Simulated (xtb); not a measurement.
xtb input (GFN2-xTB):

```bash
xtb mol.xyz --gfn 2 --sp --chrg 1 --uhf 1
```
mol.xyz:
```
3

Be     0.00000000     0.00000000     0.00000000
Cl    -0.00000000    -0.00000000    -1.80410498
Cl     0.00000000     0.00000000     1.80410498
```

Output:

```
-----------------------------------------------------------
     |                   =====================                   |
     |                           x T B                           |
     |                   =====================                   |
     |                         S. Grimme                         |
     |          Mulliken Center for Theoretical Chemistry        |
     |                    University of Bonn                     |
      -----------------------------------------------------------

   xtb is free software: you can redistribute it and/or modify it under
   the terms of the GNU Lesser General Public License as published by
   the Free Software Foundation, either version 3 of the License, or
   (at your option) any later version.

   xtb is distributed in the hope that it will be useful,
   but WITHOUT ANY WARRANTY; without even the implied warranty of
   MERCHANTABILITY or FITNESS FOR A PARTICULAR PURPOSE.  See the
   GNU Lesser General Public License for more details.

   Cite this work as:
   * C. Bannwarth, E. Caldeweyher, S. Ehlert, A. Hansen, P. Pracht,
     J. Seibert, S. Spicher, S. Grimme, WIREs Comput. Mol. Sci., 2020, 11,
     e01493. DOI: 10.1002/wcms.1493

   for GFN2-xTB:
   * C. Bannwarth, S. Ehlert and S. Grimme., J. Chem. Theory Comput., 2019,
     15, 1652-1671. DOI: 10.1021/acs.jctc.8b01176
   for GFN1-xTB:
   * S. Grimme, C. Bannwarth, P. Shushkov, J. Chem. Theory Comput., 2017,
     13, 1989-2009. DOI: 10.1021/acs.jctc.7b00118
   for GFN0-xTB:
   * P. Pracht, E. Caldeweyher, S. Ehlert, S. Grimme, ChemRxiv, 2019, preprint.
     DOI: 10.26434/chemrxiv.8326202.v1
   for GFN-FF:
   * S. Spicher and S. Grimme, Angew. Chem. Int. Ed., 2020, 59, 15665-15673.
     DOI: 10.1002/anie.202004239

   for ALPB and GBSA implicit solvation:
   * S. Ehlert, M. Stahn, S. Spicher, S. Grimme, J. Chem. Theory Comput.,
     2021, 17, 4250-4261. DOI: 10.1021/acs.jctc.1c00471

   for ddCOSMO and CPCM-X implicit solvation:
   * M. Stahn, S. Ehlert, S. Grimme, J. Phys. Chem. A,
     2023, XX, XXXX-XXXX. DOI: 10.1021/acs.jpca.3c04382

   for DFT-D4:
   * E. Caldeweyher, C. Bannwarth and S. Grimme, J. Chem. Phys., 2017,
     147, 034112. DOI: 10.1063/1.4993215
   * E. Caldeweyher, S. Ehlert, A. Hansen, H. Neugebauer, S. Spicher,
     C. Bannwarth and S. Grimme, J. Chem. Phys., 2019, 150, 154122.
     DOI: 10.1063/1.5090222
   * E. Caldeweyher, J.-M. Mewes, S. Ehlert and S. Grimme, Phys. Chem. Chem. Phys.
     2020, 22, 8499-8512. DOI: 10.1039/D0CP00502A

   for sTDA-xTB:
   * S. Grimme and C. Bannwarth, J. Chem. Phys., 2016, 145, 054103.
     DOI: 10.1063/1.4959605

   in the mass-spec context:
   * V. Asgeirsson, C. Bauer and S. Grimme, Chem. Sci., 2017, 8, 4879.
[...]
        11                         -0.3265952              -8.8871
        12                         -0.2443240              -6.6484
        13                         -0.2417508              -6.5784
       ...                                ...                  ...
        22                          0.5875638              15.9884
      -------------------------------------------------------------
                  HL-Gap            0.2371550 Eh            6.4533 eV
             Fermi-level           -0.6345388 Eh          -17.2667 eV

 SCC (total)                   0 d,  0 h,  0 min,  0.004 sec
 SCC setup                      ...        0 min,  0.000 sec (  1.653%)
 Dispersion                     ...        0 min,  0.000 sec (  0.387%)
 classical contributions        ...        0 min,  0.000 sec (  0.671%)
 integral evaluation            ...        0 min,  0.000 sec ( 12.034%)
 iterations                     ...        0 min,  0.003 sec ( 65.890%)
 molecular gradient             ...        0 min,  0.001 sec ( 17.086%)
 printout                       ...        0 min,  0.000 sec (  2.024%)

         :::::::::::::::::::::::::::::::::::::::::::::::::::::
         ::                     SUMMARY                     ::
         :::::::::::::::::::::::::::::::::::::::::::::::::::::
         :: total energy              -9.313718943566 Eh    ::
         :: gradient norm              0.004907689647 Eh/a0 ::
         :: HOMO-LUMO gap              6.453317169613 eV    ::
         ::.................................................::
         :: SCC energy                -9.333903587514 Eh    ::
         :: -> isotropic ES            0.069202940422 Eh    ::
         :: -> anisotropic ES         -0.006668594769 Eh    ::
         :: -> anisotropic XC         -0.002251561462 Eh    ::
         :: -> dispersion             -0.001063858363 Eh    ::
         :: repulsion energy           0.020184643947 Eh    ::
         :: add. restraining           0.000000000000 Eh    ::
         :: total charge               1.000000000000 e     ::
         :::::::::::::::::::::::::::::::::::::::::::::::::::::

           -------------------------------------------------
          |                Property Printout                |
           -------------------------------------------------

    * Orbital Energies and Occupations

         #    Occupation            Energy/Eh            Energy/eV
      -------------------------------------------------------------
         1        2.0000           -1.2839922             -34.9392
         2        2.0000           -1.2824877             -34.8983
         3        2.0000           -0.7323966             -19.9295
         4        2.0000           -0.7204663             -19.6049
         5        2.0000           -0.7204663             -19.6049
Note: The following floating-point exceptions are signalling: IEEE_UNDERFLOW_FLAG IEEE_DENORMAL
normal termination of xtb
         6        2.0000           -0.7072439             -19.2451
         7        1.5000           -0.6938275             -18.8800
         8        1.5000           -0.6938275             -18.8800 (HOMO)
         9                         -0.4566725             -12.4267 (LUMO)
        10                         -0.4566725             -12.4267
        11                         -0.3265952              -8.8871
        12                         -0.2443240              -6.6484
        13                         -0.2417508              -6.5784
        14                         -0.2417508              -6.5784
        15                         -0.2417458              -6.5782
        16                         -0.2417458              -6.5782
        17                         -0.2415993              -6.5743
        18                         -0.2415993              -6.5743
        19                         -0.2304724              -6.2715
       ...                                ...                  ...
        22                          0.5875638              15.9884
      -------------------------------------------------------------
                  HL-Gap            0.2371550 Eh            6.4533 eV
             Fermi-level           -0.6345388 Eh          -17.2667 eV

     #   Z          covCN         q      C6AA      α(0)
     1   4 Be       1.529     0.621    15.329     9.570
     2  17 Cl       0.765     0.189    93.525    14.793
     3  17 Cl       0.765     0.189    93.525    14.793

 Mol. C6AA /au·bohr⁶  :        519.222631
 Mol. C8AA /au·bohr⁸  :      21887.963925
 Mol. α(0) /au        :         39.156324

Wiberg/Mayer (AO) data.
largest (>0.10) Wiberg bond orders for each atom

 ---------------------------------------------------------------------------
     #   Z sym  total        # sym  WBO       # sym  WBO       # sym  WBO
 ---------------------------------------------------------------------------
     1   4 Be   2.265 --     2 Cl   1.132     3 Cl   1.132
     2  17 Cl   1.276 --     1 Be   1.132     3 Cl   0.143
     3  17 Cl   1.276 --     1 Be   1.132     2 Cl   0.143
 ---------------------------------------------------------------------------

Topologies differ in total number of bonds
Writing topology from bond orders to xtbtopo.mol

molecular dipole:
                 x           y           z       tot (Debye)
 q only:        0.000       0.000      -0.000
   full:        0.000      -0.000       0.000       0.000
molecular quadrupole (traceless):
                xx          xy          yy          xz          yz          zz
 q only:       -2.202       0.000      -2.202       0.000       0.000       4.404
  q+dip:       -3.850       0.000      -3.850       0.000       0.000       7.701
   full:       -3.091       0.000      -3.091       0.000       0.000       6.181

           -------------------------------------------------
          | TOTAL ENERGY               -9.313718943566 Eh   |
          | GRADIENT NORM               0.004907689647 Eh/α |
          | HOMO-LUMO GAP               6.453317169613 eV   |
           -------------------------------------------------

------------------------------------------------------------------------
------------------------------------------------------------------------
 total:
 SCF:
```
